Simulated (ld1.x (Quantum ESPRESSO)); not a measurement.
## PBE RRKJ dataset for tungsten, scalar-relativistic all-electron reference.

ld1.x (Quantum ESPRESSO) 7.5 input, shortened:

```
&input
   title='W', zed=74., rel=1, dft='PBE', iswitch=3,
   config='[Xe] 4f14 5d5 6s1 6p0'
 /
 &inputp
   pseudotype=2, tm=.false., lloc=0,
   nlcc=.true., rcore=0.90
 /
3
5P  2  1   6.00   0.00  1.65  1.65  0.0
5D  3  2   5.00   0.00  2.35  2.35  0.0
5S  1  0   2.00   0.00  1.00  1.00  0.0
 &test
   configts(1)='5s2 5p6 5d5 6s1 6p0'
 /
```

Occupied shells without a wave of their own: 6s. They enter only through the test configuration that unscreens the potential, and ld1.x also counts them in the model core charge.

All-electron outer shells of the reference configuration (PBE, scalar-relativistic, ld1.x):

```
shell  level (eV)  outermost node (bohr)  outermost maximum (bohr)
   4d     -236.46                   0.22                      0.45
   5s      -77.14                   0.53                      0.96
   5p      -41.41                   0.57                      1.09
   4f      -31.24                      –                      0.43
   6s       -5.15                   1.29                      2.71
   5d       -3.32                   0.63                      1.52
   6p       -1.14                   1.55                      3.94
```

Q: Does the generator finish with these settings?

A: Yes, a potential is produced.

Q: Estimate the cutoffs (Ry, on a coarse ladder) from which the occupation-weighted sum of valence levels, in a spherical-Bessel basis at the reference potential, stays within 10 and 1 mRy of its value at 400 Ry.

A: 110 Ry and 200 Ry.

Q: Does the potential have ghost states?

A: No extra level below or beside the all-electron valence levels (p, d, s, f tested).

Q: Which valence shell sets the plane-wave cutoff?

A: 5s: its level needs 180 Ry to come within 1 mRy, against 100 Ry for 6s.

Q: Tests: 5s2 5p6 5d4 6s2 6p0; 5s2 5p6 5d4 6s1 6p0; 5s2 5p6 5d4 6s0 6p0; 5s1 5p6 5d4 6s2 6p0; 5s2 5p6 5d3 6s2 6p0; 5s2 5p5 5d4 6s2 6p0; 5s2 5p6 5d4 6s1.5 6p0. Which has the largest error in its energy relative to the reference configuration, and how large is it?

A: 5s2 5p6 5d4 6s0 6p0, with -344 meV (all-electron minus pseudo) on +23.02 eV.

ld1.x takes every shell without a wave as core, so the model core holds the 6s electrons as well and exchange and correlation see them twice. This cancels in the reference configuration, but the file is broken for other ones, and its errors say nothing about a proper core correction.

The run behind this took 8 s on one thread (processor not recorded).
